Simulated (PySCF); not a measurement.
C₅H₉BCl₂S: full NMR table

```
Formula                               : C5H9BCl2S
SMILES                                : ClB(Cl)[C@@H]1CCCCS1
Point group of the computed structure : C1
Carbon signals                        : 5
Proton signals                        : 9
```

Atom-mapped SMILES (the numbers label the heavy atoms): `[Cl:1][B:2]([Cl:3])[C@@H:4]1[CH2:5][CH2:6][CH2:7][CH2:8][S:9]1`. Hydrogens are named by the atom that carries them. Ha(C5), Ha(C6), Ha(C7), Ha(C8) are cis to B2 on the ring; Hb(C5), Hb(C6), Hb(C7), Hb(C8) are trans to B2 on the ring.

- KT2/pcSseg-1 with gauge-including orbitals
- PBE0-D3(BJ)/def2-SVP structure
- run in PySCF 2.14
- rapidly exchanging positions averaged, relativity neglected, in vacuum, one computed conformer

δ = σ(ref) − σ, references computed at the same level: 1H (31.18 ppm) and 13C (183.22 ppm) against TMS; 11B (99.90 ppm) against BF3·OEt2; CS2 for 33S (518.69 ppm).

| carbon | δC, type | δH (multiplicity) | HMBC from (2–3 bonds) | span of the C tensor (ppm) |
| --- | --- | --- | --- | --- |
| C4 | 46.4, CH | 2.86 (m) | Hb(C8), Ha(C8), Hb(C5), Ha(C6), Ha(C5), Hb(C6) | 24 |
| C5 | 33.3, CH2 | Hb(C5) 1.80 (m); Ha(C5) 1.78 (m) | H(C4), Hb(C7), Ha(C6), Ha(C7), Hb(C6) | 21 |
| C6 | 29.6, CH2 | Ha(C6) 1.80 (m); Hb(C6) 1.21 (m) | Hb(C8), H(C4), Ha(C8), Hb(C7), Hb(C5), Ha(C5), Ha(C7) | 13 |
| C7 | 31.0, CH2 | Ha(C7) 1.57 (m); Hb(C7) 1.83 (m) | Hb(C8), Ha(C8), Hb(C5), Ha(C6), Ha(C5), Hb(C6) | 23 |
| C8 | 38.5, CH2 | Hb(C8) 2.89 (m); Ha(C8) 2.55 (m) | H(C4), Hb(C7), Ha(C6), Ha(C7), Hb(C6) | 18 |

Other nuclei:
```tsv
atoms	nucleus	environment	δ (ppm)	σ (ppm)
B2	11B	boron bonded to C, 2 Cl	56.0	43.9
S9	33S	sulfide sulfur	59	459.7
```

- δC 46.4: sp3 CH bonded to B and S.
- δC 33.3, 31.0, 29.6: sp3 CH2 in a ring; a saturated carbon with 2 carbon neighbours and no heteroatom attached.
- δH 2.89, 2.55: hydrogen on an sp3 CH2 bonded to S.
- δH 2.86: hydrogen on an sp3 CH bonded to B and S.
- δH 1.83, 1.80, 1.80, 1.78, 1.57, 1.21: hydrogen on an sp3 CH2 in a ring.

A carbon bonded to boron is broadened by the quadrupolar boron nucleus and is often missing from a measured spectrum. Shifts are as computed. Against solution values, carbons near 30 ppm lie about +2 ppm off and those near 130 ppm about -5 ppm. Of 1309 compounds with measured shifts, 239 miss one by over three times the rms of a fit or turn the order of signals round; such compounds aren't used in these exercises. No couplings were computed; multiplicities are counted from neighbouring protons, with m where these are inequivalent, close in shift, in a saturated or five-membered ring or joined by F or P, and br s for small geminal =CH2 splittings.

Cost: the KT2/pcSseg-1 NMR shielding run behind this (18 atoms in its input) needed 57 s of wall time on one thread of Arm Neoverse V1, with a peak memory of 0.81 GiB. The host was shared with other jobs.
